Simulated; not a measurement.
## One arrangement of a pair

The pair of K⁺ (SMILES [K+], atom 1) and OCS (SMILES O=C=S, atoms 2–4), both closed shells, in one local arrangement (a lower one may exist), relaxed at PBE0-D4/def2-TZVP:

```xyz
4
angstrom
K 0.2508 -0.0058 -2.9468
O 0.0286 0.0003 -0.3044
C -0.0729 0.0018 0.8605
S -0.2065 0.0037 2.3907
```

Program: an electronic-structure code. Basis: def2-TZVPPD, with def2-QZVPPD for the basis limit. Cores are frozen in the correlated methods. The outer core shell of Li, Na, Mg and K is correlated. The def2 sets are not built for correlating such inner shells, so the correlated values are less sure here. B3LYP uses VWN-RPA correlation. Extrapolation: Hartree–Fock as exp(−7.88 √X), correlation as X^−2.97. Interaction energies count from these two fragments, frozen as in the pair, with the counterpoise correction; negative means bound.

**Question.** What is the interaction energy by CCSD(T) at an estimated basis limit (MP2 extrapolated from triple and quadruple zeta, plus CCSD(T) − MP2 in triple zeta)? (To be estimated.)

**Answer.** Computed: -48.8 kJ/mol. Hartree–Fock alone gives -46.9 kJ/mol at the basis limit. It counts from the two fragments frozen as in the pair.

The same quantity by other methods in triple zeta, and each one's difference from that estimate:
```csv
method,E_int (kJ/mol),difference
PBE-D4,-48.2,0.5
revPBE-D4,-45.0,3.8
BLYP-D4,-50.3,-1.5
r2SCAN-D4,-47.0,1.7
B97M-V,-47.5,1.3
PBE0-D4,-49.1,-0.4
B3LYP-D4,-51.9,-3.1
HSE06-D4,-49.1,-0.4
wB97X-V,-47.7,1.0
wB97M-V,-49.0,-0.3
B2PLYP,-47.4,1.4
HF,-46.3,2.4
MP2,-44.9,3.9
CCSD,-46.1,2.6
CCSD(T),-45.9,2.9
```
Differences are method less estimate.

**Question.** Which atoms make the shortest contact between the fragments?

**Answer.** K1 and O2, 2.65 Å apart.

Energy to bend the free fragments (PBE0-D4 minima) into their shapes in the pair, CCSD(T)/def2-TZVPPD: OCS 1.9 kJ/mol. This must be added to the interaction energy to get the binding energy from relaxed fragments.

Basis-set superposition shift (counterpoise-corrected less uncorrected): CCSD(T) 4.4; MP2 4.1; HF 0.4; PBE0-D4 0.8; wB97M-V 0.7 kJ/mol.

The T1 diagnostic stays at or below 0.021.

For scale, one of the runs: CCSD(T)/def2-TZVPPD, 164 basis functions, launched by `dft run in.yaml --threads 2 --pin off --events-out ev --progress --plain --max-ram 5222MiB`. Time: 12 s of wall clock on 2 CPU threads of an Arm Neoverse V1; the host was shared. Peak host memory: 0.93 GiB.
